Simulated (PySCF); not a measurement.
PySCF job for H₇NO₂Si₂, SMILES N[SiH2]O[SiH2]O, PBE/def2-TZVP. Geometry: r2SCAN-D4/def2-SVP. This is a generated structure with no PubChem entry under its InChIKey; it may be hypothetical. Other conformers were not sampled.

```python
import numpy as np
from pyscf import gto, scf, dft, lo
from pyscf.data import radii
from pyscf.prop.polarizability import rks as pol

mol = gto.M(
    atom='''
    N     1.69996100    1.62810168   -0.27219388
    Si    1.58673575   -0.08397513   -0.17835627
    O     0.06646472   -0.72528498   -0.46887534
    Si   -1.40941311   -0.81091877    0.27463349
    O    -2.05725548    0.69952434    0.53519718
    H     1.69331060    2.10338205   -1.16898334
    H     1.29810756    2.21534979    0.45227412
    H     1.98799909   -0.48333235    1.20090927
    H     2.47488787   -0.64965681   -1.22581742
    H    -1.27919790   -1.40341403    1.63074563
    H    -2.28427620   -1.62557929   -0.61380925
    H    -2.34674879    1.18113858   -0.24841741
    ''',
    basis='def2-TZVP',
    charge=0,
    spin=0,
    max_memory=1600,
    verbose=4,
)
mf = dft.RKS(mol, xc='pbe').density_fit(auxbasis='def2-universal-jkfit')
mf.grids.level = 3
mf.conv_tol = 1e-10
mf.max_cycle = 100
mf.kernel()
mf.analyze()

# [left out here: the lines that compute and print the populations, bond orders and multipoles]
```

Log of the run:

```
[...]
MO #151 energy= 2.73470108308755   occ= 0
MO #152 energy= 2.75039658557299   occ= 0
MO #153 energy= 2.76719825849564   occ= 0
MO #154 energy= 2.8035676274564    occ= 0
MO #155 energy= 2.81418624476877   occ= 0
MO #156 energy= 2.8401889258233    occ= 0
MO #157 energy= 3.05704153974238   occ= 0
MO #158 energy= 3.17582509714174   occ= 0
MO #159 energy= 3.23046687111978   occ= 0
MO #160 energy= 3.35668847775654   occ= 0
MO #161 energy= 3.41293611745643   occ= 0
MO #162 energy= 3.71247435982068   occ= 0
MO #163 energy= 4.00730801778542   occ= 0
MO #164 energy= 4.04654012535636   occ= 0
MO #165 energy= 4.17950651314024   occ= 0
MO #166 energy= 4.20695893205226   occ= 0
MO #167 energy= 4.31978277037948   occ= 0
MO #168 energy= 4.57045805490834   occ= 0
MO #169 energy= 4.62545829450131   occ= 0
MO #170 energy= 4.72768027325014   occ= 0
MO #171 energy= 4.88121058228491   occ= 0
MO #172 energy= 4.9273938292815    occ= 0
MO #173 energy= 4.99795624787942   occ= 0
MO #174 energy= 5.00574670607735   occ= 0
MO #175 energy= 5.02646001512821   occ= 0
MO #176 energy= 5.02760702264166   occ= 0
MO #177 energy= 5.05004818133148   occ= 0
MO #178 energy= 5.07119200121514   occ= 0
MO #179 energy= 5.12622773899885   occ= 0
MO #180 energy= 5.15241461956631   occ= 0
MO #181 energy= 5.1798696808599    occ= 0
MO #182 energy= 5.1852577014279    occ= 0
MO #183 energy= 5.23661948031187   occ= 0
MO #184 energy= 5.2506458745687    occ= 0
MO #185 energy= 5.30982254771151   occ= 0
MO #186 energy= 5.34331085865337   occ= 0
MO #187 energy= 5.54996819893878   occ= 0
MO #188 energy= 6.01757662369896   occ= 0
MO #189 energy= 6.06626306846527   occ= 0
MO #190 energy= 6.10091193305815   occ= 0
MO #191 energy= 6.21343627068621   occ= 0
MO #192 energy= 6.23022622583606   occ= 0
MO #193 energy= 6.27186204893285   occ= 0
MO #194 energy= 6.30724669893446   occ= 0
MO #195 energy= 6.33199766237731   occ= 0
MO #196 energy= 6.38249731703844   occ= 0
MO #197 energy= 6.45739804125881   occ= 0
MO #198 energy= 6.47610802982465   occ= 0
MO #199 energy= 6.54123861753607   occ= 0
MO #200 energy= 6.58837652661332   occ= 0
MO #201 energy= 6.6760415531091    occ= 0
MO #202 energy= 6.84718330120273   occ= 0
MO #203 energy= 6.87894221801165   occ= 0
MO #204 energy= 6.97833371374927   occ= 0
MO #205 energy= 11.2421424436859   occ= 0
MO #206 energy= 11.3290647932318   occ= 0
MO #207 energy= 31.3655980234416   occ= 0
MO #208 energy= 43.0585612215694   occ= 0
MO #209 energy= 43.2512630533913   occ= 0
 ** Mulliken pop on meta-lowdin orthogonal AOs  **
 ** Mulliken pop  **
pop of  0 N 1s            1.99989
pop of  0 N 2s            1.33262
pop of  0 N 3s            0.00192
pop of  0 N 4s            0.00223
pop of  0 N 5s            0.00016
pop of  0 N 2px           1.72507
pop of  0 N 2py           1.35127
pop of  0 N 2pz           1.26194
pop of  0 N 3px           0.02246
pop of  0 N 3py           0.00232
pop of  0 N 3pz           0.00242
pop of  0 N 4px           0.00089
pop of  0 N 4py           0.00111
pop of  0 N 4pz           0.00054
pop of  0 N 3dxy          0.00084
pop of  0 N 3dyz          0.00040
pop of  0 N 3dz^2         0.00120
pop of  0 N 3dxz          0.00119
pop of  0 N 3dx2-y2       0.00265
pop of  0 N 4dxy          0.00012
pop of  0 N 4dyz          0.00029
pop of  0 N 4dz^2         0.00003
pop of  0 N 4dxz          0.00009
pop of  0 N 4dx2-y2       0.00039
pop of  0 N 4f-3          0.00044
pop of  0 N 4f-2          0.00016
pop of  0 N 4f-1          0.00068
pop of  0 N 4f+0          0.00013
pop of  0 N 4f+1          0.00015
pop of  0 N 4f+2          0.00027
pop of  0 N 4f+3          0.00034
pop of  1 Si 1s           1.99998
pop of  1 Si 2s           1.99957
pop of  1 Si 3s           0.97819
pop of  1 Si 4s           0.00449
pop of  1 Si 5s           0.00038
pop of  1 Si 2px          1.99979
pop of  1 Si 2py          1.99979
pop of  1 Si 2pz          1.99980
pop of  1 Si 3px          0.60471
pop of  1 Si 3py          0.58337
pop of  1 Si 3pz          0.84219
pop of  1 Si 4px          0.00929
pop of  1 Si 4py          0.00967
pop of  1 Si 4pz          0.00995
pop of  1 Si 5px          0.00165
pop of  1 Si 5py          0.00180
pop of  1 Si 5pz          0.00067
pop of  1 Si 6px          0.00018
pop of  1 Si 6py          0.00023
pop of  1 Si 6pz          0.00009
pop of  1 Si 3dxy         0.01794
pop of  1 Si 3dyz         0.00487
pop of  1 Si 3dz^2        0.00766
pop of  1 Si 3dxz         0.01276
pop of  1 Si 3dx2-y2      0.01074
pop of  1 Si 4dxy         0.00225
pop of  1 Si 4dyz         0.00161
pop of  1 Si 4dz^2        0.00221
pop of  1 Si 4dxz         0.00220
pop of  1 Si 4dx2-y2      0.00208
pop of  1 Si 4f-3         0.00090
pop of  1 Si 4f-2         0.00017
pop of  1 Si 4f-1         0.00047
pop of  1 Si 4f+0         0.00026
pop of  1 Si 4f+1         0.00055
pop of  1 Si 4f+2         0.00019
pop of  1 Si 4f+3         0.00084
pop of  2 O 1s            1.99993
pop of  2 O 2s            1.64161
pop of  2 O 3s            0.00296
pop of  2 O 4s            0.00126
pop of  2 O 5s            0.00021
pop of  2 O 2px           1.56235
pop of  2 O 2py           1.77613
pop of  2 O 2pz           1.79815
pop of  2 O 3px           0.00188
pop of  2 O 3py           0.00438
pop of  2 O 3pz           0.00564
pop of  2 O 4px           0.00285
pop of  2 O 4py           0.00080
pop of  2 O 4pz           0.00076
pop of  2 O 3dxy          0.00099
pop of  2 O 3dyz          0.00144
pop of  2 O 3dz^2         0.00153
pop of  2 O 3dxz          0.00199
pop of  2 O 3dx2-y2       0.00166
pop of  2 O 4dxy          0.00019
pop of  2 O 4dyz          0.00025
pop of  2 O 4dz^2         0.00022
pop of  2 O 4dxz          0.00030
pop of  2 O 4dx2-y2       0.00029
pop of  2 O 4f-3          0.00040
pop of  2 O 4f-2          0.00008
pop of  2 O 4f-1          0.00002
pop of  2 O 4f+0          0.00013
pop of  2 O 4f+1          0.00021
pop of  2 O 4f+2          0.00027
pop of  2 O 4f+3          0.00038
pop of  3 Si 1s           1.99998
pop of  3 Si 2s           1.99957
pop of  3 Si 3s           0.96142
pop of  3 Si 4s           0.00526
pop of  3 Si 5s           0.00043
pop of  3 Si 2px          1.99979
pop of  3 Si 2py          1.99979
pop of  3 Si 2pz          1.99980
pop of  3 Si 3px          0.56411
pop of  3 Si 3py          0.55959
pop of  3 Si 3pz          0.78727
pop of  3 Si 4px          0.00828
pop of  3 Si 4py          0.01089
pop of  3 Si 4pz          0.01275
pop of  3 Si 5px          0.00203
pop of  3 Si 5py          0.00179
pop of  3 Si 5pz          0.00101
pop of  3 Si 6px          0.00022
pop of  3 Si 6py          0.00018
pop of  3 Si 6pz          0.00012
pop of  3 Si 3dxy         0.01526
pop of  3 Si 3dyz         0.01159
pop of  3 Si 3dz^2        0.01006
pop of  3 Si 3dxz         0.01044
pop of  3 Si 3dx2-y2      0.01226
pop of  3 Si 4dxy         0.00295
pop of  3 Si 4dyz         0.00242
pop of  3 Si 4dz^2        0.00204
pop of  3 Si 4dxz         0.00248
pop of  3 Si 4dx2-y2      0.00200
pop of  3 Si 4f-3         0.00078
pop of  3 Si 4f-2         0.00048
pop of  3 Si 4f-1         0.00060
pop of  3 Si 4f+0         0.00051
pop of  3 Si 4f+1         0.00015
pop of  3 Si 4f+2         0.00033
pop of  3 Si 4f+3         0.00077
pop of  4 O 1s            1.99993
pop of  4 O 2s            1.64525
pop of  4 O 3s            0.00317
pop of  4 O 4s            0.00116
pop of  4 O 5s            0.00012
pop of  4 O 2px           1.80570
pop of  4 O 2py           1.60822
pop of  4 O 2pz           1.63641
pop of  4 O 3px           0.00528
pop of  4 O 3py           0.00481
pop of  4 O 3pz           0.00342
pop of  4 O 4px           0.00037
pop of  4 O 4py           0.00108
pop of  4 O 4pz           0.00044
pop of  4 O 3dxy          0.00178
pop of  4 O 3dyz          0.00269
pop of  4 O 3dz^2         0.00375
pop of  4 O 3dxz          0.00197
pop of  4 O 3dx2-y2       0.00172
pop of  4 O 4dxy          0.00033
pop of  4 O 4dyz          0.00020
pop of  4 O 4dz^2         0.00034
pop of  4 O 4dxz          0.00013
pop of  4 O 4dx2-y2       0.00035
pop of  4 O 4f-3          0.00019
pop of  4 O 4f-2          0.00022
pop of  4 O 4f-1          0.00026
pop of  4 O 4f+0          0.00001
pop of  4 O 4f+1          0.00011
pop of  4 O 4f+2          0.00012
pop of  4 O 4f+3          0.00025
pop of  5 H 1s            0.75076
pop of  5 H 2s            0.00499
pop of  5 H 3s            0.00399
pop of  5 H 2px           0.00152
pop of  5 H 2py           0.00030
pop of  5 H 2pz           0.00050
pop of  6 H 1s            0.74844
pop of  6 H 2s            0.00526
pop of  6 H 3s            0.00404
pop of  6 H 2px           0.00153
pop of  6 H 2py           0.00034
pop of  6 H 2pz           0.00042
pop of  7 H 1s            1.10990
pop of  7 H 2s            0.00327
pop of  7 H 3s            0.00111
pop of  7 H 2px           0.00037
pop of  7 H 2py           0.00045
pop of  7 H 2pz           0.00355
pop of  8 H 1s            1.09885
pop of  8 H 2s            0.00336
pop of  8 H 3s            0.00075
pop of  8 H 2px           0.00137
pop of  8 H 2py           0.00074
pop of  8 H 2pz           0.00219
pop of  9 H 1s            1.10921
pop of  9 H 2s            0.00367
pop of  9 H 3s            0.00116
pop of  9 H 2px           0.00031
pop of  9 H 2py           0.00071
pop of  9 H 2pz           0.00379
pop of  10 H 1s           1.11412
pop of  10 H 2s           0.00354
pop of  10 H 3s           0.00132
pop of  10 H 2px          0.00165
pop of  10 H 2py          0.00130
pop of  10 H 2pz          0.00182
pop of  11 H 1s           0.63681
pop of  11 H 2s           0.00667
pop of  11 H 3s           0.00609
pop of  11 H 2px          0.00155
pop of  11 H 2py          0.00105
pop of  11 H 2pz          0.00112
 [note: PySCF takes these on meta-Lowdin orbitals]
 ** Mulliken atomic charges  **
charge of    0N =     -0.71422
charge of    1Si =      0.88653
charge of    2O =     -0.80927
charge of    3Si =      1.01061
charge of    4O =     -0.72975
charge of    5H =      0.23795
charge of    6H =      0.23997
charge of    7H =     -0.11866
charge of    8H =     -0.10726
charge of    9H =     -0.11886
charge of   10H =     -0.12375
charge of   11H =      0.34671
Dipole moment(X, Y, Z, Debye): -0.53001,  1.69082, -1.20274
Mulliken charges [-0.5796  0.383  -0.3161  0.4157 -0.487   0.2285  0.2324 -0.0463 -0.0378
 -0.0468 -0.0534  0.3075] spin [0. 0. 0. 0. 0. 0. 0. 0. 0. 0. 0. 0.]
lowdin charges [-0.2558  0.042   0.0024  0.0065 -0.12    0.1565  0.1583 -0.0379 -0.0361
 -0.0408 -0.0482  0.1732] spin [0. 0. 0. 0. 0. 0. 0. 0. 0. 0. 0. 0.]
meta_lowdin charges [-0.7142  0.8865 -0.8093  1.0106 -0.7297  0.2379  0.24   -0.1187 -0.1073
 -0.1189 -0.1238  0.3467] spin [0. 0. 0. 0. 0. 0. 0. 0. 0. 0. 0. 0.]
IAO charges [-0.8406  1.0364 -0.8632  1.1408 -0.7776  0.2707  0.273  -0.1514 -0.1387
 -0.1543 -0.1594  0.3642] spin [0. 0. 0. 0. 0. 0. 0. 0. 0. 0. 0. 0.]
bond order N1-Si2: Mayer 1.238, Wiberg (Lowdin) 1.601
bond order Si2-O3: Mayer 1.116, Wiberg (Lowdin) 1.535
bond order Si2-Si4: Mayer 0.069, Wiberg (Lowdin) 0.205
bond order O3-Si4: Mayer 1.190, Wiberg (Lowdin) 1.609
bond order Si4-O5: Mayer 1.244, Wiberg (Lowdin) 1.712
bond order N1-H6: Mayer 0.917, Wiberg (Lowdin) 0.954
bond order Si2-H6: Mayer 0.024, Wiberg (Lowdin) 0.101
bond order N1-H7: Mayer 0.915, Wiberg (Lowdin) 0.952
bond order Si2-H7: Mayer 0.024, Wiberg (Lowdin) 0.101
bond order Si2-H8: Mayer 0.935, Wiberg (Lowdin) 0.922
bond order Si2-H9: Mayer 0.943, Wiberg (Lowdin) 0.928
bond order Si4-H10: Mayer 0.929, Wiberg (Lowdin) 0.932
bond order Si4-H11: Mayer 0.920, Wiberg (Lowdin) 0.936
bond order Si4-H12: Mayer 0.033, Wiberg (Lowdin) 0.112
bond order O5-H12: Mayer 0.883, Wiberg (Lowdin) 1.021
dipole / D [-0.53    1.6908 -1.2027] traceless quadrupole (Buckingham) / D A [[-4.1073 -0.8762  3.3512]
 [-0.8762  4.9339 -4.8343]
 [ 3.3512 -4.8343 -0.8266]]
ESP charges [-1.0653  0.7741 -0.4819  0.5785 -0.6223  0.4115  0.4139 -0.1235 -0.1215
 -0.0706 -0.1067  0.4138]
Isotropic polarizability 65.5198933916
Polarizability anisotropy 9.43442040672
 [note: PySCF takes this from the diagonal elements only, so it depends on the axes; the off-diagonal elements (xy 3.38, xz -1.67, yz -1.32 bohr^3) make the true anisotropy larger]
```

The calculation finished and met its thresholds.
